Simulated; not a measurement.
# Energy profile

The step: C₂H₇B ([BH2][CH2][CH3]) + CH₄ → CH₅B ([BH2][CH3]) + C₂H₆ (CC); bonds formed: B1–C7, C2–H6; bonds broken: B1–C2, H6–C7 (atoms numbered as in the saddle structure below).

B1  (-0.462, 1.023, -0.098)
C2  (0.402, 0.003, 1.043)
C3  (-0.012, -1.458, 1.111)
H4  (-1.614, 0.720, 0.004)
H5  (-0.092, 2.147, 0.076)
H6  (0.395, 0.175, -0.407)
C7  (0.020, 0.583, -1.734)
H8  (0.063, 0.542, 1.929)
H9  (1.493, 0.105, 1.041)
H10  (0.316, -2.020, 0.231)
H11  (0.415, -1.954, 1.986)
H12  (-1.099, -1.548, 1.167)
H13  (-0.604, 1.315, -2.245)
H14  (-0.277, -0.409, -2.079)
H15  (1.056, 0.775, -2.025)
(Å)

Electronic energies by CCSD(T) at an estimated basis limit (MP2 extrapolated from triple and quadruple zeta, plus CCSD(T) − MP2 in triple zeta), on PBE0-D4/def2-TZVP structures; C3H11B, singlet; no counterpoise correction. Basis: def2-TZVPP and def2-QZVPP; cores frozen in the correlated methods. Extrapolation: Hartree–Fock as exp(−7.88 √X), correlation as X^−2.97.

(1) Give the profile in eV, counted from the separated reactants. (An estimate is asked for; the value comes from the calculation.)

T1 diagnostic: at most 0.009.

## Answers

(1) The calculation gives:
| point | eV |
| --- | --- |
| separated: C2H7B (linked as [BH2][CH2][CH3]; B1, C2, C3, H4, H5, H8, H9, H10, H11, H12; singlet) + CH4 (H6, C7, H13, H14, H15; singlet) | 0.000 |
| start structure | -0.072 |
| saddle | 1.377 |
| end structure | -0.087 |
| separated: CH5B (linked as [BH2][CH3]; B1, H4, H5, C7, H13, H14, H15; singlet) + C2H6 (linked as [CH3][CH3]; C2, C3, H6, H8, H9, H10, H11, H12; singlet) | -0.005 |

For scale, one of the runs: CCSD(T)/def2-TZVPP, 278 basis functions, launched by `dft run in.yaml --threads 4 --pin off --events-out ev --progress --plain --max-ram 9574MiB`. Hardware: 4 CPU threads of an Arm Neoverse V1, shared host. Wall time 3.1 min; peak host memory 8.1 GiB.
